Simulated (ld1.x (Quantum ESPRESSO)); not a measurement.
# dysprosium (Dy): PAW pseudisation with PBEsol, scalar-relativistic reference atom.

```
Element                 : dysprosium (Dy)
Generator               : ld1.x (Quantum ESPRESSO) 7.5
Type                    : PAW
Functional              : PBEsol
Relativity              : scalar-relativistic
Frozen core             : [Kr]
Valence charge          : 30
Reference configuration : 4d10 4f10 5s2 5p6 5d0 6s2 6p0
Partial waves           : 5s (bound): rcut 2.45, rcutus 2.60 bohr; 6s (bound): rcut 2.45, rcutus 2.60 bohr; 5p (bound): rcut 2.75, rcutus 3.10 bohr; 6p (bound, empty): rcut 2.75, rcutus 3.10 bohr; 4d (bound): rcut 1.05, rcutus 1.10 bohr; 5d (bound, empty): rcut 1.05, rcutus 1.10 bohr; 4f (bound): rcut 1.05, rcutus 1.25 bohr; 4f channel at 1 Ry: rcut 1.05, rcutus 1.25 bohr
Local potential         : all-electron potential smoothed inside 1.80 bohr (lloc = -1)
Core correction         : Bessel-smoothed model core inside 1.00 bohr
Augmentation charge     : BESSEL, radius 0.85 bohr
```

All-electron outer shells of the reference configuration (PBEsol, scalar-relativistic, ld1.x):

| shell | level (eV) | outermost node (bohr) | outermost maximum (bohr) |
| --- | --- | --- | --- |
| 4s | -392.96 | 0.28 | 0.50 |
| 4p | -291.28 | 0.28 | 0.51 |
| 4d | -152.89 | 0.26 | 0.53 |
| 5s | -48.96 | 0.63 | 1.16 |
| 5p | -25.38 | 0.67 | 1.33 |
| 6s | -3.76 | 1.57 | 3.48 |
| 4f | -3.15 | – | 0.54 |
| 5d | -1.19 | 0.76 | 2.11 |
| 6p | -1.14 | 1.93 | 4.76 |

(1) Is the overlap operator S = 1 + Σ q|β⟩⟨β| positive definite (Bessel basis up to 400 Ry)?

Results:

(1) No: its lowest eigenvalue is -0.752, in the p channel, so the generalised eigenproblem breaks down once the basis is large enough.

Its largest configuration-test error is +103 meV (4d10 4f10 5s2 5p6 5d0 6s0 6p0). Test run stopped at test 3 of 7 (negative rho).

The ghost test of this file was not conclusive. Its overlap operator is not positive definite in a basis up to 400 Ry (lowest eigenvalue s -0.01, p -0.75), so the file is unfit for use: the generalised eigenproblem breaks down once the basis is large enough, and its test numbers describe a broken file.

Run time: the run behind this took 2.4 s of wall time on one thread (processor not recorded).
